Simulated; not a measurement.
The same ligand exchange along the group B, Al, In.

Gas-phase electronic energies from the program, PBE0-D4/def2-TZVP geometries. CBS: MP2 limit from def2 TZ/QZ plus the TZ coupled-cluster correction, frozen cores. This one scheme is used for every species. Functionals use def2-TZVPP. def2 core potentials past Kr. For In outer-core shells are correlated without core-valence functions, which leaves a few kJ/mol of doubt a bond. Each species was taken in one conformer, which may not be the lowest.

```csv
reaction,CCSD(T)/CBS(def2) (kJ/mol)
`CB([SiH3])Cl` + CH₃NH₂ → `CNB(C)Cl` + SiH₄,-162
`[CH3][Al]([SiH3])[Cl]` + CH₃NH₂ → `C[NH][Al]([CH3])[Cl]` + SiH₄,-92
`[CH3][In]([SiH3])[Cl]` + CH₃NH₂ → `C[NH][In]([CH3])[Cl]` + SiH₄,?
```

Q: Fill in the missing values. (Best estimate.)

A: the program gave: `[CH3][In]([SiH3])[Cl]` + CH₃NH₂ → `C[NH][In]([CH3])[Cl]` + SiH₄: +16.2 kJ/mol.

Largest T1 diagnostic: 0.013, for `C[NH][In]([CH3])[Cl]`.

Wall times of runs on species here: PBE0-D4/def2-TZVP vibrational analysis (7 runs), 9 s to 7.9 min each. They ran on 2 to 4 threads of Arm Neoverse V1 or Arm Neoverse V2 (where recorded). Some shared hosts; development build.
